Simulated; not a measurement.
Reaction (ligand exchange at a Ge–N bond): `C=C[N](C)[GeH3]` + `[SiH3][SeH]` → `[SiH3][Se][GeH3]` + `C=CNC`

Gas-phase electronic energies from the program, PBE0-D4/def2-TZVP geometries. CBS: MP2 limit from def2 TZ/QZ plus the TZ coupled-cluster correction, frozen cores. Functionals use def2-TZVPP. For Ge, Se outer-core shells are correlated without core-valence functions, which leaves a few kJ/mol of doubt a bond. Scalar relativity is left out up to krypton. One conformer a species, not always the lowest.

| level | ΔE (kJ/mol) |
| --- | --- |
| r2SCANh-D4 | -57.9 |
| CCSD/def2-SVP | -44.6 |

Task: What does CCSD(T)/CBS give? (An estimate is asked.)

Result: Computed: -50.5 kJ/mol. The listed levels differ from it by -7.4, 5.9 kJ/mol.

Largest T1 diagnostic among the species: 0.012.

Leaving LDA and LC-ωPBE aside and taking each functional with its dispersion term where it has one, the values, not all of them listed here, spread over 10.9 kJ/mol, from HSE06-D4 to CAM-B3LYP-D4. LDA lies +11.7 kJ/mol from PBE without D4. At CCSD(T), def2-SVP lies +7.6 kJ/mol from the extrapolated value and def2-TZVPP +4.5 kJ/mol.

CCSD(T)/CBS has its own doubt, a few kJ/mol and more with outer-core shells, so smaller differences from it don't rank the levels.

Wall times of runs on species here (6 to 14 atoms): PBE0-D4/def2-TZVPP single point (4 runs), 1.4 to 4.1 s each; PBE0-D4/def2-TZVP vibrational analysis (4 runs), 33 s to 4.1 min each. They ran on 2 to 4 threads of Arm Neoverse V2 or Intel Xeon Platinum 8581C (where recorded). Some hosts were shared, and the program was a development build.
